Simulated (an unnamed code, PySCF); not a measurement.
Constitutional and geometric isomers with formula C2H7BO. All species are isolated molecules in the gas phase. One relaxed conformer stands for each flexible species; it need not be the lowest. Strings in code marks are SMILES.

Quantity: electronic energy of isomers of C2H7BO relative to `CB(C)O` (C–B–O–H torsion 2°), in kcal/mol.

Level 1: frozen-core MP2/cc-pVTZ // PBE0-D4/def2-TZVP (unnamed code)
Level 2: PBE/6-31G* // PBE0-D4/def2-TZVP (PySCF)
Level 3: SVWN5/6-31G* // PBE0-D4/def2-TZVP (PySCF)
Level 4: frozen-core MP2/6-31G* // PBE0-D4/def2-TZVP (PySCF)

```
species                                          level 2  level 3  level 4
-----------------------------------------------  -------  -------  -------
`BCOC`                                              72.8     74.8     77.0
`CCBO` (C–C–B–O torsion 0°, C–B–O–H torsion 0°)     12.0     11.9     12.1
`B[C@@H](C)O`                                       68.6     70.3     70.4
```

**Question.** What does level 1 give for each, and how far do the other levels lie from it on average?

**Answer.** 
- `BCOC`: 83.2
- `CCBO` (C–C–B–O torsion 0°, C–B–O–H torsion 0°): 13.6
- `B[C@@H](C)O`: 73.0
Mean absolute difference from level 1, which has limits of its own, over these rows (drawn at random from the members that have all these levels): level 2 5.54 kcal/mol, level 3 4.32 kcal/mol, level 4 3.48 kcal/mol.
